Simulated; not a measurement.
`[SiH3]O[CH2][AlH][Cl]` and `BCO[SiH3]` differ in one atom or group.

PBE0-D4/def2-TZVP geometries, multiplicity 1. Each molecule was computed in one conformer, which needn't be the lowest.

```tsv
property	`[SiH3]O[CH2][AlH][Cl]`
LUMO energy (ωB97M-V/def2-TZVPP) / eV	0.57
HOMO–LUMO gap (ωB97M-V/def2-TZVPP) / eV	10.40
HOMO–LUMO gap (B3LYP/def2-TZVPP) / eV	6.00
HOMO energy (PBE/def2-TZVPP) / eV	-6.27
size of the dipole moment (B3LYP/def2-TZVPP) / D	1.97
size of the dipole moment (PBE/def2-TZVPP) / D	2.01
```

(1) Give the same properties after the change, and the shifts. (An estimate is asked.)

## Answers

(1) The calculation gave: 
| property | `BCO[SiH3]` | shift |
| --- | --- | --- |
| LUMO energy (ωB97M-V/def2-TZVPP) / eV | 0.42 | -0.15 |
| HOMO–LUMO gap (ωB97M-V/def2-TZVPP) / eV | 11.06 | 0.66 |
| HOMO–LUMO gap (B3LYP/def2-TZVPP) / eV | 6.30 | 0.30 |
| HOMO energy (PBE/def2-TZVPP) / eV | -6.80 | -0.53 |
| size of the dipole moment (B3LYP/def2-TZVPP) / D | 1.14 | -0.83 |
| size of the dipole moment (PBE/def2-TZVPP) / D | 1.10 | -0.91 |

With PBE0 the HOMO falls by 0.69 eV and the LUMO falls by 0.28 eV, so the gap widens by about 0.41 eV. PBE moves the HOMO by -0.53 eV and ωB97M-V by -0.81 eV. Dipoles are sizes alone; their direction can turn.

B3LYP here is the variant with VWN-RPA as its local correlation; programs differ in this.

Positive LUMOs are unbound, so they and the gaps depend on the basis.

Wall-clock times of runs on species here (11 atoms): PBE0-D4/def2-TZVPP single point (2 runs), 2.9 to 3.3 s each on 2 to 4 threads; B97M-V/def2-TZVPP single point, 8 s on 2 threads; PBE0-D4/def2-TZVP relaxation (2 runs), 40 to 42 s each on 2 to 4 threads; PBE0-D4/def2-TZVP vibrational analysis, 2.1 min on 2 threads. They ran on Arm Neoverse V2 or Intel Xeon Platinum 8488C. The hosts were shared with other jobs. The program was a development build.
